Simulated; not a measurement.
Born–Oppenheimer molecular dynamics of ClH$_{5}$SSn (8 atoms, charge 0, multiplicity 1). It starts at the highest image of a converged band, a first-order saddle point between two minima.

Level of theory: RKS PBE-D4/def2-SVP.

```json
{
  "ensemble": "NVE (velocity Verlet)",
  "time step": "0.5 fs",
  "steps asked": "200",
  "starting velocities drawn for": "300 K",
  "seed": "7024"
}
```

First frame:

```xyz
8
Properties=species:S:1:pos:R:3
Sn -0.261 0.058 -0.230
Cl -0.201 0.462 2.507
H 1.229 -0.749 0.106
H -0.218 1.746 -0.548
H -0.903 -0.784 -1.621
S -2.761 -0.216 0.854
H -2.598 -1.549 1.089
H -1.788 0.159 1.992
```

Q: What does the run give?

A: The run went to its last step.

| Quantity | Value |
| --- | --- |
| steps done | 200 |
| time covered | 100 fs |
| mean temperature over the second half | 916 K |
| spread of the potential energy over the second half | 11.7 meV per atom |
| mean potential energy of the second half above the start | -59.7 meV per atom |

The conserved energy stayed within 0.02 meV per atom of its start (net change 0.0034 meV per atom), so the integration is sound. The kinetic energy rose, since the run started high on the potential surface and went downhill. It ends in pieces (ClH3Sn + H2S), so much of that is their flight and rotation, not heat. A run of 0.1 ps of so small a system gives no equilibrium averages. The orbitals stay closed-shell, which can raise the energy where a bond breaks towards radicals; this wasn't checked here.

Q: What happens to the structure?

A: Between its relaxed ends the band would form Sn1–S6, Cl2–H8 and break Sn1–Cl2, S6–H8. These pairs go: Sn1–S6 2.74 → 3.95 Å, Cl2–H8 1.70 → 2.85 Å, Sn1–Cl2 2.77 → 2.35 Å, S6–H8 1.54 → 1.39 Å. In the last frame they stand as before the step (other bonds may differ from the relaxed reactants and products). It ends as ClH3Sn + H2S. Pairs count as bonded within 1.25 times the sum of covalent radii (0.12 Å more for H–H). Another seed would give other details.

Q: How do temperature and energy run in time?

A: 
| time (fs) | T (K) | potential energy less start (eV) | conserved less start (meV/atom) |
| --- | --- | --- | --- |
| 0 | 300 | 0.000 | 0.00 |
| 8 | 233 | 0.052 | 0.01 |
| 16 | 283 | 0.013 | 0.01 |
| 24 | 334 | -0.026 | 0.01 |
| 32 | 449 | -0.116 | 0.01 |
| 40 | 603 | -0.235 | 0.02 |
| 48 | 837 | -0.416 | 0.01 |
| 56 | 994 | -0.538 | 0.01 |
| 64 | 1050 | -0.582 | 0.00 |
| 72 | 941 | -0.498 | -0.01 |
| 80 | 728 | -0.332 | 0.01 |
| 88 | 781 | -0.373 | 0.01 |
| 96 | 1010 | -0.550 | 0.00 |

Run time: 4.5 min on 2 threads of Arm Neoverse V1, with other jobs on the host, peak memory 0.14 GiB.
